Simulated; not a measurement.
Gas-phase electronic energies from the program, PBE0-D4/def2-TZVP geometries. CBS: MP2 limit from def2 TZ/QZ plus the TZ coupled-cluster correction, frozen cores. This one scheme is used for every species. DFT in def2-TZVPP. For Br outer-core shells are correlated without core-valence functions, which leaves a few kJ/mol of doubt a bond. Scalar relativity is left out up to krypton. One conformer a species, not always the lowest.

Consider the ligand exchange at the Al–C bond: `[CH3][Al]([Cl])[Br]` + NH₃ → `[NH2][Al]([Cl])[Br]` + CH₄.

`[CH3][Al]([Cl])[Br]`:

Z-matrix (Å, degrees):
```
C
Al 1 1.929
H 1 1.091 2 111.8
H 1 1.094 2 110.3 3 121.0
H 1 1.094 2 110.3 3 -121.0
Cl 2 2.091 1 121.0 3 179.9
Br 2 2.249 1 122.4 3 -0.1
```

NH₃:

Cartesian coordinates in Å:
```
N -0.143 0.165 -0.178
H -0.388 0.351 0.787
H -0.325 -0.817 -0.347
H 0.856 0.301 -0.263
```

`[NH2][Al]([Cl])[Br]`:

```xyz
6

N     0.195   -0.187    1.009
Al   -0.143    0.160   -0.670
Cl   -0.922    2.015   -1.210
Br    0.260   -1.388   -2.238
H     0.039    0.458    1.765
H     0.571   -1.059    1.343
```

CH₄:

Cartesian coordinates in Å:
```
C 0.000 0.000 0.000
H 0.048 -0.504 0.965
H -0.183 1.063 0.154
H -0.810 -0.426 -0.592
H 0.944 -0.134 -0.527
```

```csv
level,ΔE (kcal/mol),difference from CCSD(T)/CBS
revPBE-D4,-20.3,1.5
ωB97X-V,-21.9,-0.1
B2PLYP,-22.7,-0.9
PBE-QIDH,-21.7,0.1
revPBE,-19.7,2.1
PBE0,-20.6,1.2
MP2/def2-SVP,-24.0,-2.2
CCSD/def2-SVP,-23.6,-1.8
SCS-MP2/def2-QZVPP,-22.9,-1.1
HF/CBS(def2),-24.4,-2.6
CCSD(T)/CBS,-21.8,0
```

Largest T1 diagnostic among the species: 0.008.

Leaving LDA and LC-ωPBE aside and taking each functional with its dispersion term where it has one, the values, not all of them listed here, spread over 3.2 kcal/mol, from BHLYP-D4 to PBE-D4. From BLYP to BHLYP (50 % exact exchange), in def2-TZVPP and without D4, ΔE moves by −1.5 kcal/mol.

CCSD(T)/CBS has its own doubt, a few kJ/mol and more with outer-core shells, so smaller differences from it don't rank the levels.

Wall times of runs on species here (4 to 7 atoms): LC-wPBE/def2-TZVPP single point, 0.75 s; PBE-D4/def2-TZVPP single point (4 runs), 0.3 to 4.3 s each; CCSD(T)/def2-SVP single point (4 runs), 0.2 to 7.5 s each; CCSD(T)/def2-QZVPP single point (2 runs), 4.8 to 10 s each; MP2/def2-QZVPP single point (2 runs), 17 to 31 s each; PBE0-D4/def2-TZVP vibrational analysis (4 runs), 1.7 s to 3.4 min each. They ran on 2 threads of AMD EPYC 7R13 (where recorded). Some hosts were shared, and the program was a development build.
